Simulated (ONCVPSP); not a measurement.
## Pseudopotential generation for Ra (Z = 88): ONCV, LDA (Perdew-Zunger), scalar-relativistic.

The input file (ONCVPSP 4.0.1):

```
# ATOM AND REFERENCE CONFIGURATION
# atsym  z   nc   nv     iexc    psfile
  Ra 88.00   13    3        3      upf
#
#   n    l    f
    1    0    2.00
    2    0    2.00
    2    1    6.00
    3    0    2.00
    3    1    6.00
    3    2   10.00
    4    0    2.00
    4    1    6.00
    4    2   10.00
    4    3   14.00
    5    0    2.00
    5    1    6.00
    5    2   10.00
    6    0    2.00
    6    1    6.00
    7    0    2.00
#
# PSEUDOPOTENTIAL AND OPTIMIZATION
# lmax
    2
#
#   l,   rc,      ep,       ncon, nbas, qcut
    0    2.25    0.00    3    7    4.40
    1    2.35    0.00    3    7    3.90
    2    2.50    0.06    4    9    3.80
#
# LOCAL POTENTIAL
# lloc, lpopt,  rc(5),   dvloc0
    4    5    1.85    0.00
#
# VANDERBILT-KLEINMAN-BYLANDER PROJECTORs
# l, nproj, debl
    0    2    2.80
    1    3    4.00
    2    2    3.30
#
# MODEL CORE CHARGE
# icmod, fcfact, rcfact
    3    3.00    1.10
#
# LOG DERIVATIVE ANALYSIS
# epsh1, epsh2, depsh
   -3.00    5.00    0.02
#
# OUTPUT GRID
# rlmax, drl
    6.00    0.01
#
# TEST CONFIGURATIONS
# ncnf
    4
# nvcnf
#   n    l    f
    3
    6    0    2.00
    6    1    6.00
    7    0    1.00
#
    3
    6    0    2.00
    6    1    6.00
    7    0    0.00
#
    3
    6    0    2.00
    6    1    6.00
    7    0    1.50
#
    4
    6    0    2.00
    6    1    6.00
    7    0    0.00
    7    1    2.00
#
```

Command:

```bash
oncvpsp.x < Ra.dat > Ra.out
```

Output (shortened: citation, most of the input echo, consistency checks and plot data are left out):

```
ONCVPSP  (Optimized Norm-Conservinng Vanderbilt PSeudopotential)
scalar-relativistic version 4.0.1

#   n    l    f        energy (Ha)
    1    0    2.00    -3.8280016E+03
    2    0    2.00    -7.0354393E+02
    2    1    6.00    -5.9274654E+02
    3    0    2.00    -1.7450335E+02
    3    1    6.00    -1.4339651E+02
    3    2   10.00    -1.1457919E+02
    4    0    2.00    -4.2780260E+01
    4    1    6.00    -3.2605075E+01
    4    2   10.00    -2.1757880E+01
    4    3   14.00    -1.0025264E+01
    5    0    2.00    -8.9136851E+00
    5    1    6.00    -5.8652438E+00
    5    2   10.00    -2.5448541E+00
    6    0    2.00    -1.2929681E+00
    6    1    6.00    -6.1379486E-01
    7    0    2.00    -1.2586463E-01

Reference configufation results
  iterations    23
  all-electron total energy (Ha)   -2.49615409D+04

Begin loop to  construct optimized pseudo wave functions
and semi-local pseudopoentials for all angular momenta

Calculating optimized projector #   1

 for l=   0

    Fraction of norm inside rc  0.862543
    Optimizing pswf for qcut=   4.40 a_B^-1,  ecut=   9.69 Ha
    Residual kinetic energy error=  6.63D-05 Ha

    Energy error per electron        Cutoff
         Ha          eV             Ha
         0.01000     0.27211        5.89
         0.00100     0.02721        7.77
         0.00010     0.00272        9.58
         0.00001     0.00027       30.02

Calculating optimized projector #   2

 for l=   0

    Fraction of norm inside rc  0.046884
    Optimizing pswf for qcut=   4.40 a_B^-1,  ecut=   9.69 Ha
    Residual kinetic energy error=  2.98D-05 Ha

    Energy error per electron        Cutoff
         Ha          eV             Ha
         0.01000     0.27211        4.41
         0.00100     0.02721        6.98
         0.00010     0.00272        8.86
         0.00001     0.00027       13.47

   Wellstate for l =  1  n =  9
     eigenvalue =   3.3862
     asymptotic potential =   3.8862
     half-point radius =  4.2103

   Wellstate for l =  1  n = 10
     eigenvalue =   7.3862
     asymptotic potential =   7.8862
     half-point radius =  3.6918

Calculating optimized projector #   1

 for l=   1

    Fraction of norm inside rc  0.682076
    Optimizing pswf for qcut=   3.90 a_B^-1,  ecut=   7.61 Ha
    Residual kinetic energy error=  3.11D-04 Ha

    Energy error per electron        Cutoff
         Ha          eV             Ha
         0.01000     0.27211        2.64
         0.00100     0.02721        6.36
         0.00010     0.00272       19.57
         0.00001     0.00027       42.83

Calculating optimized projector #   2

 for l=   1

    Fraction of norm inside rc  0.135280
    Optimizing pswf for qcut=   3.90 a_B^-1,  ecut=   7.61 Ha
    Residual kinetic energy error=  2.01D-02 Ha

    Energy error per electron        Cutoff
         Ha          eV             Ha
         0.01000     0.27211        8.82
         0.00100     0.02721       33.49
         0.00010     0.00272       50.58
         0.00001     0.00027       90.36

Calculating optimized projector #   3

 for l=   1

    Fraction of norm inside rc  0.108058
    Optimizing pswf for qcut=   3.90 a_B^-1,  ecut=   7.61 Ha
    Residual kinetic energy error=  2.11D-01 Ha

    Energy error per electron        Cutoff
         Ha          eV             Ha
         0.01000     0.27211       18.08
         0.00100     0.02721       34.05
         0.00010     0.00272       48.39
         0.00001     0.00027       56.13

WARNING wellstate: moderately localized bound state found for n= 6 l=  2
WARNING scattering state with energy  0.05000000
WARNING will be used for the first projector

   Wellstate for l =  2  n =  6
     eigenvalue =   0.0500
     asymptotic potential =   0.5500
     half-point radius =  4.1799

   Wellstate for l =  2  n =  9
     eigenvalue =   3.3500
     asymptotic potential =   3.8500
     half-point radius =  4.6843

Calculating optimized projector #   1

 for l=   2

    Fraction of norm inside rc  0.371796
    Optimizing pswf for qcut=   3.80 a_B^-1,  ecut=   7.23 Ha
    Residual kinetic energy error=  5.05D-05 Ha

    Energy error per electron        Cutoff
         Ha          eV             Ha
         0.01000     0.27211        2.44
         0.00100     0.02721        3.44
         0.00010     0.00272        5.69
         0.00001     0.00027       18.93

Calculating optimized projector #   2

 for l=   2

    Fraction of norm inside rc  0.129675
    Optimizing pswf for qcut=   3.80 a_B^-1,  ecut=   7.23 Ha
    Residual kinetic energy error=  8.04D-03 Ha

    Energy error per electron        Cutoff
         Ha          eV             Ha
         0.01000     0.27211        6.19
         0.00100     0.02721       11.44
         0.00010     0.00272       38.84
         0.00001     0.00027       58.83

Construct Vanderbilt / Kleinmman-Bylander projectors

B matrix Hermiticity error, ll=   0
   1   2    8.6445E-05

  Orthonormal projector coefficients  6.1828E+00  8.7909E-01

B matrix Hermiticity error, ll=   1
   1   2    3.2313E-04
   1   3   -5.1271E-04
   2   3    3.2669E-04

  Orthonormal projector coefficients  8.3017E+00  4.1502E+00  1.0766E+00

B matrix Hermiticity error, ll=   2
   1   2    1.8985E-04

  Orthonormal projector coefficients  3.7558E+00  5.9506E-01

Model core correction analysis
  based on d2Exc/dn_idn_j

d2excae - all-electron derivatives

   -2.051837D-02   -1.686098D-02   -1.768851D-03
   -1.686046D-02   -1.843335D-02   -4.025528D-03
   -1.768690D-03   -4.024795D-03   -2.130770D-02

d2excps - pseudofunction derivatives with no core correction

   -3.452343D-02   -2.422302D-02   -3.004008D-03
   -2.422423D-02   -2.244307D-02   -4.633349D-03
   -3.004279D-03   -4.632704D-03   -2.143294D-02

rms 2nd derivative error    6.004176E-03

rmatch, rhocmatch    1.4658    2.0778

Teter function model core charge with specified parameters

d2excps - pseudofunction derivatives with core correction

   -2.832470D-02   -2.146502D-02   -2.416507D-03
   -2.146534D-02   -2.108348D-02   -4.391314D-03
   -2.416238D-03   -4.390507D-03   -2.137348D-02

rms 2nd derivative error    3.519385E-03

Pseudoatom total energy  -24.418883

Diagnostic tests using Vanderbilt-Kleinman-Bylander pseudopotentials
  1 or more projectors used as specified by nproj input data

   l    rcore       rmatch      e in        delta e   norm test  slope test

   0   2.2549441   2.3234091  -1.2929681   0.0000324   1.0001243   1.0001524
   0   2.2549441   2.3234091  -0.1258646   0.0000008   1.0000181   1.0000298

   1   2.3513737   2.4227665  -0.6137949   0.0000415   1.0000896   1.0001967
   1   2.3513737   2.4227665   3.3862051   0.0004947   1.0003046   1.0003046
   1   2.3513737   2.4227665   7.3862051  -0.0000553   1.0004364   1.0004364

   2   2.5113049   2.5875535   0.0500000   0.0000028   1.0000596   1.0000596
   2   2.5113049   2.5875535   3.3500000   0.0000692   1.0002635   1.0002635

 Testing for bound ghosts
   n   l    E NL Schr. Eq   E Basis Diag.   E Cutoff

   1   0       -1.292936       -1.292962     37.27
   2   0       -0.125864       -0.081295     37.27

   2   1       -0.613753       -0.613718     54.73

   3   2       -0.052849       -0.037104     70.04

 Testing for highly-localized positive-energy ghosts
       l    <radius>/rc     E Basis Diag.   E Cutoff

       0        0.589092        1.471450     37.27  WARNING - GHOST(+)

       1        0.689372        9.102819     54.73  WARNING - GHOST(+)

Test configuration 0

   n   l     f        eae           eps        diff
   1   0  2.0000-3828.00160582
   2   0  2.0000 -703.54393300
   2   1  6.0000 -592.74653583
   3   0  2.0000 -174.50335451
   3   1  6.0000 -143.39650818
   3   2 10.0000 -114.57919440
   4   0  2.0000  -42.78026029
   4   1  6.0000  -32.60507498
   4   2 10.0000  -21.75788021
   4   3 14.0000  -10.02526438
   5   0  2.0000   -8.91368513
   5   1  6.0000   -5.86524381
   5   2 10.0000   -2.54485414
   6   0  2.0000   -1.29296806   -1.29293562    3.24D-05
   6   1  6.0000   -0.61379486   -0.61375336    4.15D-05
   7   0  2.0000   -0.12586463   -0.12586379    8.38D-07

    Total energies and differences
      AE_ref= -2.49615409D+04  AE_tst= -2.49615409D+04  dif=  0.00D+00
      PS_ref= -2.44188831D+01  PS_tst= -2.44188831D+01  dif= -1.78D-14
      PSP excitation error=  1.78D-14

Test configuration 1

   n   l     f        eae           eps        diff
   1   0  2.0000-3828.21543532
   2   0  2.0000 -703.75762067
   2   1  6.0000 -592.96021052
   3   0  2.0000 -174.71700821
   3   1  6.0000 -143.61015713
   3   2 10.0000 -114.79284643
   4   0  2.0000  -42.99382599
   4   1  6.0000  -32.81862246
   4   2 10.0000  -21.97141240
   4   3 14.0000  -10.23878870
   5   0  2.0000   -9.12686862
   5   1  6.0000   -6.07828986
   5   2 10.0000   -2.75759930
   6   0  2.0000   -1.50412989   -1.50425885   -1.29D-04
   6   1  6.0000   -0.82225474   -0.82223576    1.90D-05
   7   0  1.0000   -0.29252125   -0.29252732   -6.06D-06

    Total energies and differences
      AE_ref= -2.49615409D+04  AE_tst= -2.49613335D+04  dif=  2.07D-01
      PS_ref= -2.44188831D+01  PS_tst= -2.42113542D+01  dif=  2.08D-01
      PSP excitation error= -3.53D-05

Test configuration 2

   n   l     f        eae           eps        diff
   1   0  2.0000-3828.46437233
   2   0  2.0000 -704.00627738
   2   1  6.0000 -593.20884401
   3   0  2.0000 -174.96558893
   3   1  6.0000 -143.85872878
   3   2 10.0000 -115.04142473
   4   0  2.0000  -43.24222927
   4   1  6.0000  -33.06698999
   4   2 10.0000  -22.21975010
   4   3 14.0000  -10.48711084
   5   0  2.0000   -9.37452658
   5   1  6.0000   -6.32568434
   5   2 10.0000   -3.00442513
   6   0  2.0000   -1.74787888   -1.74833969   -4.61D-04
   6   1  6.0000   -1.06083507   -1.06087807   -4.30D-05

    Total energies and differences
      AE_ref= -2.49615409D+04  AE_tst= -2.49609529D+04  dif=  5.88D-01
      PS_ref= -2.44188831D+01  PS_tst= -2.38306987D+01  dif=  5.88D-01
      PSP excitation error= -1.17D-04

Test configuration 3

   n   l     f        eae           eps        diff
   1   0  2.0000-3828.10351719
   2   0  2.0000 -703.64579089
   2   1  6.0000 -592.84838822
   3   0  2.0000 -174.60520101
   3   1  6.0000 -143.49835279
   3   2 10.0000 -114.68104016
   4   0  2.0000  -42.88207364
   4   1  6.0000  -32.70688130
   4   2 10.0000  -21.85968064
   4   3 14.0000  -10.12706183
   5   0  2.0000   -9.01535104
   5   1  6.0000   -5.96685626
   5   2 10.0000   -2.64634929
   6   0  2.0000   -1.39385145   -1.39388107   -2.96D-05
   6   1  6.0000   -0.71359120   -0.71355718    3.40D-05
   7   0  1.5000   -0.20669369   -0.20669460   -9.09D-07

    Total energies and differences
      AE_ref= -2.49615409D+04  AE_tst= -2.49614581D+04  dif=  8.29D-02
      PS_ref= -2.44188831D+01  PS_tst= -2.43359917D+01  dif=  8.29D-02
      PSP excitation error= -1.32D-05

Test configuration 4

   n   l     f        eae           eps        diff
   1   0  2.0000-3828.10143353
   2   0  2.0000 -703.64378054
   2   1  6.0000 -592.84631335
   3   0  2.0000 -174.60335629
   3   1  6.0000 -143.49649757
   3   2 10.0000 -114.67918639
   4   0  2.0000  -42.88024713
   4   1  6.0000  -32.70504185
   4   2 10.0000  -21.85783246
   4   3 14.0000  -10.12521519
   5   0  2.0000   -9.01328114
   5   1  6.0000   -5.96467076
   5   2 10.0000   -2.64393025
   6   0  2.0000   -1.39040792   -1.39055124   -1.43D-04
   6   1  6.0000   -0.70724894   -0.70712886    1.20D-04
   7   1  2.0000   -0.07798480   -0.07799009   -5.29D-06

    Total energies and differences
      AE_ref= -2.49615409D+04  AE_tst= -2.49613544D+04  dif=  1.87D-01
      PS_ref= -2.44188831D+01  PS_tst= -2.42323851D+01  dif=  1.86D-01
      PSP excitation error=  6.71D-05
```

The run took about 5.1 s on one core of a shared server CPU.
